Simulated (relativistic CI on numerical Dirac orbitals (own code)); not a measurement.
**Electric-dipole lines of Og18+**

Calculated at this level of theory: Dirac-Coulomb-Breit CI, orbitals from a KLI potential per configuration, QED by a radiative potential, unscaled Slater integrals (own radial code, finite nucleus).

Configuration list (outside the closed core [Xe] 4f14 5d10): 5f14.6s2.6p6, 5f14.6s2.6p5.6d, 5f14.6s2.6p5.6f, 5f14.6s.6p6.6d, 5f13.6s2.6p6.5g, 5f14.6s2.6p5.7s, 5f13.6s2.6p6.6d, 5f14.6s2.6p5.6g, 5f14.6s2.6p5.5g, 5f14.6s.6p6.6f, 5f14.6s2.6p5.7p. Double excitations out of closed p, d and f shells are left out; levels of such configurations are missing from the list, as are those of other unlisted configurations, and high levels can miss mixing partners.

```
λ vac (nm)                       Lower                        Upper   A (s⁻¹)  E lower (cm⁻¹)  E upper (cm⁻¹)
    4.5290       5f14.6s2.6p6 1S_0 [1]  5f13.6s2.6p6.5g 1P°_1 [111]  2.94e+13               0         2208011
    7.6995       5f14.6s2.6p6 1S_0 [1]   5f14.6s2.6p5.6d 3D°_1 [42]  1.15e+12               0         1298791
    8.4513   5f14.6s2.6p5.6d 1D°_2 [7]     5f14.6s.6p6.6d 1D_2 [80]  5.17e+11          630086         1813332
    8.5184   5f14.6s2.6p5.6d 3P°_1 [3]     5f14.6s.6p6.6d 3D_1 [61]  5.89e+11          541835         1715760
    8.5347   5f14.6s2.6p5.6d 3F°_4 [6]     5f14.6s.6p6.6d 3D_3 [78]  7.43e+11          621111         1792798
    8.5501   5f14.6s2.6p5.6d 3F°_3 [4]     5f14.6s.6p6.6d 3D_2 [63]  8.59e+11          552338         1721910
    10.657       5f14.6s2.6p6 1S_0 [1]   5f14.6s2.6p5.7s 1P°_1 [11]  3.31e+11               0          938389
    13.435   5f14.6s2.6p5.6d 3F°_4 [6]    5f14.6s2.6p5.7p 3D_3 [55]  1.36e+11          621111         1365413
    13.584   5f14.6s2.6p5.6d 3P°_1 [3]    5f14.6s2.6p5.6f 3D_2 [38]  1.96e+11          541835         1277987
    13.632   5f14.6s2.6p5.6d 3D°_2 [5]    5f14.6s2.6p5.6f 3F_3 [40]  2.72e+11          557156         1290727
    13.698   5f14.6s2.6p5.6d 3F°_3 [4]    5f14.6s2.6p5.6f 3G_4 [39]  3.50e+11          552338         1282356
    14.907   5f14.6s2.6p5.6d 3F°_4 [6]    5f14.6s2.6p5.6f 3G_5 [41]  3.18e+11          621111         1291944
    14.927   5f14.6s2.6p5.6d 1D°_2 [7]    5f14.6s2.6p5.6f 1F_3 [43]  2.63e+11          630086         1300006
    15.117   5f14.6s2.6p5.6d 3D°_3 [8]    5f14.6s2.6p5.6f 3F_4 [45]  2.79e+11          648869         1310391
    16.121   5f14.6s2.6p5.6d 1P°_1 [9]    5f14.6s2.6p5.6f 1D_2 [46]  1.97e+11          697032         1317360
    16.746   5f14.6s2.6p5.6f 3G_4 [39]   5f14.6s2.6p5.6g 3H°_5 [97]  2.55e+11         1282356         1879513
    16.973   5f14.6s2.6p5.6f 3G_5 [41]   5f14.6s2.6p5.6g 3H°_6 [98]  2.68e+11         1291944         1881127
    17.210   5f14.6s2.6p5.6f 3F_4 [45]  5f14.6s2.6p5.6g 3G°_5 [104]  2.29e+11         1310391         1891434
    17.952   5f14.6s2.6p5.6d 3F°_3 [4]    5f14.6s2.6p5.7p 3D_2 [13]  1.03e+11          552338         1109376
    22.690  5f14.6s2.6p5.7s 3P°_2 [10]    5f14.6s2.6p5.7p 3D_3 [55]  9.40e+10          924697         1365413
```

Terms are leading LS components. Brackets give the number of a level in order of energy, since labels repeat. The list gives strong lines, with weight on those to low levels, without lines whose two gauges differ by over a factor of 2.5. Levels whose partners in the same complex of configurations lie outside the list can be far off, and so can their lines. Rates are taken at the computed energies, electric ones in the length gauge.

At this charge energies of transitions that change n are usually good to better than 1 %, and those within a shell (Δn = 0) to a few per cent.

LS names give the leading component of a level, which can be under half, so a name can repeat, a term be missing and a line seem to break the LS rules.

The run behind this took 2.2 s of wall time on one thread of Arm Neoverse N1. The host was shared with other jobs, which can slow a run.
